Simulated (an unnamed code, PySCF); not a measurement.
Al(H)(OH)2(AsH3) (AlAsH₆O₂), SMILES [AsH3].[OH][AlH][OH] (of its parts, which are bonded in the computed structure), neutral, multiplicity 1. Atoms are numbered in the order given.

```xyz
10

Al    -0.7107     0.2368     1.2108
H     -1.3842    -1.1469     1.5631
O      0.5863     0.8976     2.1256
H      0.9895     0.4647     2.8828
O     -1.6200     1.3473     0.2565
H     -1.4013     2.2833     0.2175
As     0.5405    -0.4259    -1.1646
H      1.6519    -1.3840    -1.5716
H      1.1148     0.7922    -1.8633
H     -0.4201    -0.8087    -2.2737
```
Charge 0, spin multiplicity 1.

Coordinates come from a B3LYP-D3(BJ)/def2-SVP optimisation. The structure was generated by enumeration; whether it is a known compound was not checked. Other conformers were not sampled.

Two levels are set side by side: PBE-D3(BJ)/def2-SVP (unnamed code) and B3LYP-D3(BJ)/def2-SVP (unnamed code). Each level has its own optimised geometry; the coordinates shown are those of the second. Frequencies come from the Hessian of PySCF at each geometry. Differences are taken from unrounded values.

| quantity | B3LYP-D3(BJ) |
|---|---|
| mean bond length (Å) | 1.585 |
| bond Al1–O3 (Å) | 1.719 |
| bond Al1–O5 (Å) | 1.724 |
| bond Al1–As7 (Å) | 2.765 |
| bond Al1–H2 (Å) | 1.579 |
| bond O3–H4 (Å) | 0.961 |
| bond O5–H6 (Å) | 0.962 |
| bond As7–H8 (Å) | 1.523 |
| bond As7–H9 (Å) | 1.517 |
| bond As7–H10 (Å) | 1.516 |
| highest harmonic wavenumber (cm⁻¹) | 3923 |
| mean harmonic wavenumber (cm⁻¹) | 1057 |
| zero-point energy (kcal/mol) | 36.25 |

Problem. What does PBE-D3(BJ) give, and how far is it from B3LYP-D3(BJ)? (Estimate from the structure and the level; the computed values follow.)

Solution. 
```csv
quantity,PBE-D3(BJ),PBE-D3(BJ) minus B3LYP-D3(BJ)
mean bond length (Å),1.592,0.007
bond Al1–O3 (Å),1.734,0.014
bond Al1–O5 (Å),1.741,0.018
bond Al1–As7 (Å),2.730,-0.035
bond Al1–H2 (Å),1.595,0.016
bond O3–H4 (Å),0.970,0.009
bond O5–H6 (Å),0.971,0.009
bond As7–H8 (Å),1.536,0.013
bond As7–H9 (Å),1.527,0.010
bond As7–H10 (Å),1.526,0.009
highest harmonic wavenumber (cm⁻¹),3814,-110
mean harmonic wavenumber (cm⁻¹),1030,-27
zero-point energy (kcal/mol),35.34,-0.92
```

GGA bonds tend to be longer and softer than those of functionals with exact exchange. Differences between two approximate levels are no errors against the true value.
